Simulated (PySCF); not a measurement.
Species: C5H9F3P2.
Atom-mapped SMILES: `[F:1][C:2]([F:3])([F:4])[P:5]([CH2:6][PH2:7])[CH:8]1[CH2:9][CH2:10]1` (hydrogens: H11, H12 on C6; H13, H14 on P7; H15 on C8; H16, H17 on C9; H18, H19 on C10)

The same species was optimised twice, with GFN2-xTB and with PBE0-D3(BJ)/def2-SVP (PySCF), and the same property calculations (PySCF, gas phase) were run on both structures.

```json
{"coordinate": "P5–C8 (Å)", "GFN2-xTB": "1.830", "PBE0-D3(BJ)/def2-SVP": "1.822", "change": "-0.008"}
{"coordinate": "P5–C6 (Å)", "GFN2-xTB": "1.856", "PBE0-D3(BJ)/def2-SVP": "1.849", "change": "-0.007"}
{"coordinate": "C2–P5 (Å)", "GFN2-xTB": "1.896", "PBE0-D3(BJ)/def2-SVP": "1.890", "change": "-0.006"}
{"coordinate": "C6–P7 (Å)", "GFN2-xTB": "1.869", "PBE0-D3(BJ)/def2-SVP": "1.864", "change": "-0.005"}
{"coordinate": "C2–F3 (Å)", "GFN2-xTB": "1.340", "PBE0-D3(BJ)/def2-SVP": "1.335", "change": "-0.005"}
{"coordinate": "C2–F4 (Å)", "GFN2-xTB": "1.345", "PBE0-D3(BJ)/def2-SVP": "1.341", "change": "-0.004"}
{"coordinate": "C8–C9 (Å)", "GFN2-xTB": "1.505", "PBE0-D3(BJ)/def2-SVP": "1.508", "change": "+0.003"}
{"coordinate": "F1–C2 (Å)", "GFN2-xTB": "1.341", "PBE0-D3(BJ)/def2-SVP": "1.339", "change": "-0.002"}
{"coordinate": "C8–C10 (Å)", "GFN2-xTB": "1.506", "PBE0-D3(BJ)/def2-SVP": "1.509", "change": "+0.003"}
{"coordinate": "C9–C10 (Å)", "GFN2-xTB": "1.489", "PBE0-D3(BJ)/def2-SVP": "1.489", "change": "0.000"}
{"coordinate": "P5–C6–P7 (°)", "GFN2-xTB": "112.6", "PBE0-D3(BJ)/def2-SVP": "115.4", "change": "+2.8"}
{"coordinate": "C2–P5–C6 (°)", "GFN2-xTB": "94.6", "PBE0-D3(BJ)/def2-SVP": "97.0", "change": "+2.4"}
{"coordinate": "C2–P5–C8 (°)", "GFN2-xTB": "95.0", "PBE0-D3(BJ)/def2-SVP": "96.9", "change": "+1.9"}
{"coordinate": "C6–P5–C8 (°)", "GFN2-xTB": "100.3", "PBE0-D3(BJ)/def2-SVP": "102.0", "change": "+1.7"}
{"coordinate": "F1–C2–P5 (°)", "GFN2-xTB": "111.1", "PBE0-D3(BJ)/def2-SVP": "110.2", "change": "-0.9"}
{"coordinate": "F1–C2–F3 (°)", "GFN2-xTB": "107.2", "PBE0-D3(BJ)/def2-SVP": "108.0", "change": "+0.8"}
{"coordinate": "F3–C2–P5 (°)", "GFN2-xTB": "111.3", "PBE0-D3(BJ)/def2-SVP": "110.8", "change": "-0.5"}
{"coordinate": "F3–C2–F4 (°)", "GFN2-xTB": "106.6", "PBE0-D3(BJ)/def2-SVP": "107.1", "change": "+0.5"}
{"coordinate": "F1–C2–P5–C6 (°)", "GFN2-xTB": "67", "PBE0-D3(BJ)/def2-SVP": "66", "change": "-1"}
{"coordinate": "C2–P5–C6–P7 (°)", "GFN2-xTB": "176", "PBE0-D3(BJ)/def2-SVP": "170", "change": "-6"}
{"coordinate": "C2–P5–C8–C9 (°)", "GFN2-xTB": "153", "PBE0-D3(BJ)/def2-SVP": "154", "change": "+1"}
```

Rotational constants: A = 1164, B = 765.8, C = 526.9 MHz (GFN2-xTB) against A = 1172, B = 754.1, C = 522.0 MHz (PBE0-D3(BJ)/def2-SVP). Point groups within 0.08 Å: C1 and C1.

On the GFN2-xTB structure: HOMO (eV) -7.52 [PBE0/pcSseg-1]; LUMO (eV) 0.02 [PBE0/pcSseg-1]; dipole (D) 2.17 [PBE0/pcSseg-1]; GIAO shielding of F1/F3/F4 (mean) (ppm) 251.9 [PBE0/pcSseg-1]; GIAO shielding of C2 (ppm) 46.3 [PBE0/pcSseg-1]; GIAO shielding of P5 (ppm) 322.4 [PBE0/pcSseg-1]; GIAO shielding of C6 (ppm) 173.3 [PBE0/pcSseg-1]; GIAO shielding of P7 (ppm) 504.0 [PBE0/pcSseg-1]; GIAO shielding of C8 (ppm) 177.0 [PBE0/pcSseg-1]; GIAO shielding of C9/C10 (mean) (ppm) 181.1 [PBE0/pcSseg-1].

**Question.** What do these properties become on the PBE0-D3(BJ)/def2-SVP structure?

**Answer.** 
```
                                    property          level  on GFN2-xTB  on PBE0-D3(BJ)/def2-SVP  change
                                   HOMO (eV)  PBE0/pcSseg-1        -7.52                    -7.45   +0.07
                                   LUMO (eV)  PBE0/pcSseg-1         0.02                     0.09   +0.07
                                  dipole (D)  PBE0/pcSseg-1         2.17                     2.12   -0.05
energy, GFN2-xTB geometry as zero (kcal/mol)  PBE0/pcSseg-1          0.0                     -1.4    -1.4
     GIAO shielding of F1/F3/F4 (mean) (ppm)  PBE0/pcSseg-1        251.9                    254.5    +2.6
                  GIAO shielding of C2 (ppm)  PBE0/pcSseg-1         46.3                     47.5    +1.2
                  GIAO shielding of P5 (ppm)  PBE0/pcSseg-1        322.4                    316.0    -6.4
                  GIAO shielding of C6 (ppm)  PBE0/pcSseg-1        173.3                    173.8    +0.5
                  GIAO shielding of P7 (ppm)  PBE0/pcSseg-1        504.0                    489.2   -14.8
                  GIAO shielding of C8 (ppm)  PBE0/pcSseg-1        177.0                    178.7    +1.7
       GIAO shielding of C9/C10 (mean) (ppm)  PBE0/pcSseg-1        181.1                    178.8    -2.3
```

The heavy atoms differ by 0.050 Å rms after alignment. Among bonds between heavy atoms P5–C6 and P5–C8 change most and about equally (-0.008 to -0.007 Å). Changes are differences of the printed values. Neither structure is proved a minimum here.

Conformer computed: `[F:1][C:2]([F:3])([F:4])[P:5]([CH2:6][PH2:7])[CH:8]1[CH2:9][CH2:10]1`: F1–C2–P5–C6 66°, C2–P5–C6–P7 170°, C2–P5–C8–C9 154°, H–P7–C6–P5 -53°, H–P7–C6–P5 41°.

Wall times with 19 atoms in the input: PBE0/pcSseg-1 NMR shielding (2 runs), 36 to 41 s each; PBE0-D3(BJ)/def2-SVP geometry optimisation, 2.2 min. They ran on one thread of Intel Xeon 6975P-C (where recorded). Each time covers all that its run computed. Some hosts were shared, so the times are rough.
